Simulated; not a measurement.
N, 7 electrons, occupied as [He] 2s2 2p3. Method: non-relativistic Kohn-Sham, PBEsol, spin-polarised, spherical densities, point nucleus; open shells are filled with parallel spins first; computed with a radial shooting solver on a logarithmic mesh with Libxc functionals.

Unscreened Slater integrals over Kohn-Sham orbitals (eV). They are taken over the spin-up orbitals.

F0(2p,2p): 17.695
F2(2p,2p): 7.8641
F0(2p,2s): 18.245
G1(2p,2s): 11.093
F0(2p,1s): 25.793
G1(2p,1s): 2.5287
F0(2s,2s): 18.928
F0(2s,1s): 26.951
G0(2s,1s): 1.9315
F0(1s,1s): 111.18

Derived for the open shells (J is the average intra-shell exchange parameter used in DFT+U). 2p: J = F2/5 = 1.573 eV.

The calculation behind this needed 0.06 s (wall time) on one thread (processor not recorded).
